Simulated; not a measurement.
Reactions of F₃In (`[F][In]([F])[F]`).

Isolated molecules relaxed with PBE0-D4/def2-TZVP; ΔE leaves out vibrations. CCSD(T)/CBS is the MP2 limit (def2-TZVPP, def2-QZVPP) plus CCSD(T) − MP2 in def2-TZVPP, frozen cores. This one scheme is used for every species. Elements past krypton have def2 core potentials. For In, Se, Te outer-core shells are correlated without core-valence functions, which leaves a few kJ/mol of doubt a bond. Scalar relativity is left out up to krypton. One conformer a species, not always the lowest.

| reaction | CCSD(T)/CBS(def2) (eV) |
| --- | --- |
| `[F][In]([F])[F]` + `C=C(N)[Te]C` → `[NH2][In]([F])[F]` + `C=C(F)[Te]C` | 0.56 |
| `[F][In]([F])[F]` + ethanol → `CC[O][In]([F])[F]` + H–F | 0.10 |
| `[F][In]([F])[F]` + `C[Se][InH][Cl]` → `C[Se][In]([F])[F]` + `[F][InH][Cl]` | -0.26 |
| `[F][In]([F])[F]` + `C[SiH2][SiH](F)[SiH3]` → `[F][In]([F])[SiH3]` + `C[SiH2][SiH](F)F` | ? |

(1) Fill in the missing values. (Best estimate.)

Largest T1 diagnostic: 0.018, for `[F][In]([F])[F]`.

Results:

(1) Computed: `[F][In]([F])[F]` + `C[SiH2][SiH](F)[SiH3]` → `[F][In]([F])[SiH3]` + `C[SiH2][SiH](F)F`: -1.84 eV.

Wall times of runs on species here: PBE0-D4/def2-TZVP vibrational analysis (10 runs), 1.2 s to 3.6 min each. They ran on 2 to 4 threads of various AMD EPYC and Arm Neoverse processors (where recorded). Some shared hosts; development build.
